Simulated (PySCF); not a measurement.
# J couplings in (H2Ga-mu-SeMe)2

Bonds: Ga1-Se4, Ga1-Se9, Se4-C5, Se4-Ga6, Ga6-Se9, Se9-C10. Ga1 carries H2, H3; C5 carries H11, H12, H13; Ga6 carries H7, H8; C10 carries H14, H15, H16.

Indirect spin–spin couplings were computed at PBE/pcJ-1 (pcSseg-1 on Ga, pcSseg-1 on Se) (without the spin–dipole term) (PySCF) on a PBE0-D3(BJ)/def2-SVP structure, for the isolated molecule, without vibrational or relativistic corrections. Couplings are averaged over pairs made equivalent by symmetry, fast rotation or ring inversion, so a value needn't be that of the named pair in this geometry, while other rotamers aren't included; one pair stands for each set, and the list holds those of at least 1.5 Hz over up to four bonds.

Isotopes: ¹³C, ¹H.

```json
{"pair": "C5, H11", "bonds": "1", "J (Hz)": "?"}
{"pair": "H2, H3", "bonds": "2", "J (Hz)": "29.0"}
{"pair": "H11, H12", "bonds": "2", "J (Hz)": "-9.7"}
{"pair": "H2, C5", "bonds": "3", "J (Hz)": "?"}
```

Q: Estimate the withheld couplings, with signs.

A: 
- ¹J(C5,H11) = 139.3 Hz (bond length 1.097 Å)
- ³J(H2,C5) = 5.6 Hz (mean over equivalent pairs that range from 3.9 to 7.3 Hz in this conformer)

Relativistic effects of the heavier atoms present are left out.

Time and hardware: the PySCF run behind this (16 atoms in its input) took 2.4 min of wall time on one thread of Intel Xeon at 2.7 GHz, with a peak memory of 1.5 GiB. The host was shared, so the time is rough.
